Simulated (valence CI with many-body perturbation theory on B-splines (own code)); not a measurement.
Values are calculated unless marked as measured or tabulated.
# Sensitivity of CI+MBPT for Pa LII

Method: configuration interaction combined with many-body perturbation theory (CI+MBPT): four valence electrons over a frozen Dirac-Fock core [Kr], radial functions for each j: 6 s, 6 p, 5 d, 5 f, 1 g, with the one-electron correlation potential Σ1 (screened to all orders), the two-electron term Σ2, the three-electron term Σ3, Breit, model QED; selected single and double excitations, second order for the rest, scaled by the run's own slope (own B-spline code, finite nucleus).

No measured spectrum was set against this ion. As an estimate, large intervals hold to a few tenths of a per cent, small ones and those within an open d or f shell to about a per cent. Only levels of the ground parity were solved; by the run's estimate the other parity begins above the list, which can be wrong where configurations are misplaced.

The reference run has the lowest level (4d3/2^4) J=0 and an ionisation energy of 2969.33 eV. Its largest variational space holds 8952 state functions.

Levels are named by their leading jj configuration (3d3/2^4 stands for four electrons in 3d with j = 3/2), which in mixed levels can hold well under half, so a name can repeat and another be missing. Letters in brackets count levels of one name in rising energy.

| Level | Reference (cm⁻¹) | Shift (cm⁻¹) |
| --- | --- | --- |
| (4d3/2^3 4d5/2) J=1 | 403336 | +4.4 |
| (4d3/2^3 4d5/2) J=4 | 457509 | +16 |
| (4d3/2^3 4d5/2) J=2 | 470399 | +4.7 |
| (4d3/2^3 4d5/2) J=3 | 483051 | +5.4 |
| (4d3/2^2 4d5/2^2) J=2 [a] | 843275 | +16 |
| (4d3/2^2 4d5/2^2) J=0 [a] | 844423 | +20 |
| (4d3/2^2 4d5/2^2) J=4 [a] | 859801 | +24 |
| (4d3/2^2 4d5/2^2) J=3 [a] | 865242 | +15 |
| (4d3/2^2 4d5/2^2) J=5 | 883852 | +28 |
| (4d3/2^2 4d5/2^2) J=6 | 899421 | +37 |
| (4d3/2^2 4d5/2^2) J=1 | 903491 | +17 |
| (4d3/2^2 4d5/2^2) J=3 [b] | 915012 | +20 |

The ionisation energy moves by +0.06 eV.

Task: Which of these changes was made?
A. size limit of the variational space 10000 → 6000
B. highest l in the core sums 6 → 7
C. highest l in the core sums 6 → 5

Result: C. highest l in the core sums 6 → 5.

Time and hardware: 4 timed runs behind this took 34 to 39 s of wall time each, on one thread of Arm Neoverse V1. The hosts were shared with other jobs, which can slow a run.
